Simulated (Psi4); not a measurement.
Here is a job for Psi4.
```
memory 2 GB

molecule {
0 1
Br   -0.00000000   -0.00000000   -0.03893315
H     0.00000000    0.00000000    1.36266026
}

set {
  basis aug-cc-pvdz
}

energy('scf')
print_variables()
```

Give the dipole moment at the level HF/aug-cc-pVDZ (Psi4 1.11).

0.99 D

What nuclear repulsion energy does HF/aug-cc-pVDZ give?

13.2144 Eh

What is the computed number of basis functions (HF/aug-cc-pVDZ)?

45

Give the total energy at the level HF/aug-cc-pVDZ.

-2572.299622 Ha
